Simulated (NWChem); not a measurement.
# AlH3SF2; SMILES of its parts S.[F][AlH][F]

```xyz
7

Al     0.0545     0.7765    -0.4979
H     -0.1625     0.9609    -2.0440
F      1.5777     1.0029     0.1630
F     -1.2161     1.0479     0.5605
S      0.0796    -1.7397    -0.0394
H      1.1853    -1.5677     0.7216
H     -0.7629    -1.5376     1.0002
```
Atoms are numbered in this order, from 1.

All runs: NWChem. Pople sets run with spherical d functions. The geometry was optimised at PBE0/def2-SVP. B3LYP is NWChem's, with the RPA form of VWN correlation. Atomic charges in e: unrestrained fits to the electrostatic potential beside Mulliken populations; buried atoms are poorly determined by the fit.

For level Hartree-Fock/6-31G*:

| Quantity | Result |
|---|---|
| ESP Al1 | 1.20 |
| Mulliken Al1 | 1.28 |
| Mulliken F3 | -0.62 |
| Mulliken F4 | -0.62 |
| Mulliken S5 | -0.24 |

Question: Estimate the same quantities for level B3LYP/def2-SVP.

Answer: The ESP Al1 is 1.04, the Mulliken Al1 comes out as 0.84 and the Mulliken F3 is -0.42. The Mulliken F4 is -0.42. The Mulliken S5 is -0.04.
